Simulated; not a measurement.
Consider the formal exchange of groups at a Ge–O bond: `CC[O][GeH3]` + `CBCl` → `C[B](Cl)[GeH3]` + `CCO`.

Gas-phase electronic energies from the program, PBE0-D4/def2-TZVP geometries. CBS: MP2 limit from def2 TZ/QZ plus the TZ coupled-cluster correction, frozen cores. Functionals use def2-TZVPP. For Ge outer-core shells are correlated without core-valence functions, which leaves a few kJ/mol of doubt a bond. Scalar relativity is left out up to krypton. Each species was taken in one conformer, which may not be the lowest.

CCSD(T)/CBS gives +29.9 kJ/mol.

Question: Another level gave +35.3 kJ/mol. Which?
A. ωB97X-V/def2-TZVPP
B. r2SCAN0-D4/def2-TZVPP
C. revPBE-D4/def2-TZVPP
D. LDA (SPW92)/def2-TZVPP

Answer: A. ωB97X-V 35.3, r2SCAN0-D4 29.7, LDA (SPW92) 15.5, revPBE-D4 22.0 kJ/mol.

Question: What do rigid-rotor, harmonic-oscillator terms from PBE0-D4/def2-TZVP frequencies (298.15 K, 1 bar) make of the CCSD(T)/CBS value? (Estimate.)

Answer: Computed: ΔZPE = +3.3 kJ/mol, ΔH = +34.5 kJ/mol, ΔS = 14 J/(mol·K), ΔG = +30.4 kJ/mol. Modes under 50 cm⁻¹ make the entropy rough.

Largest T1 diagnostic among the species: 0.012.

In def2-TZVPP, CCSD(T) changes the Hartree–Fock value by −21.0 kJ/mol (the triples alone add −1.5 kJ/mol) and MP2 changes it by −17.1 kJ/mol. At CCSD(T), def2-SVP lies +10.9 kJ/mol from the extrapolated value and def2-TZVPP +4.1 kJ/mol. Leaving LDA and LC-ωPBE aside and taking each functional with its dispersion term where it has one, the values, not all of them listed here, spread over 19.8 kJ/mol, from PBE-D4 to BHLYP-D4. LDA lies −5.0 kJ/mol from PBE without D4.

CCSD(T)/CBS has its own doubt, a few kJ/mol and more with outer-core shells, so smaller differences from it don't rank the levels.

Wall-clock times of runs on species here (7 to 12 atoms): revPBE-D4/def2-TZVPP single point (4 runs), 1.3 to 2.3 s each; PBE0-D4/def2-TZVPP single point (4 runs), 1.9 to 3.3 s each; BHLYP-D4/def2-TZVPP single point (4 runs), 1.9 to 3.6 s each; r2SCAN0-D4/def2-TZVPP single point (4 runs), 2.8 to 6 s each; PBE0-D4/def2-TZVP relaxation (4 runs), 9 s to 1.7 min each; PBE0-D4/def2-TZVP vibrational analysis (4 runs), 52 s to 2.9 min each. They ran on 2 to 4 threads of Arm Neoverse V1 (where recorded). Some hosts were shared, and the program was a development build.
